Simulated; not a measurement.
Input:

Input:
```yaml
crystal:
  periodic: [false, false, false]
  atoms:
    - {symbol: Zn, position_ang: [0.00261532, 0.30952722, 0.06880012]}
    - {symbol: O, position_ang: [1.25801366, -0.35889392, -1.22220738]}
    - {symbol: H, position_ang: [1.76755228, 0.40700812, -1.50771618]}
    - {symbol: O, position_ang: [-1.26799587, -0.82251379, 0.95961016]}
    - {symbol: H, position_ang: [-1.76615436, -0.24156291, 1.54449049]}
basis:
  gaussian:
    orbitals: 6-31G
total_charge: -1
magnetization: {spin_polarized: true, initial_magnetization: 1}
correlation: {method: ccsd_t, electrons: outside_noble_gas}
```

Problem. Which total energy does the run end on?

Solution. -1928.80736 Eh (CCSD(T)/6-31G). The basis has 49 functions.
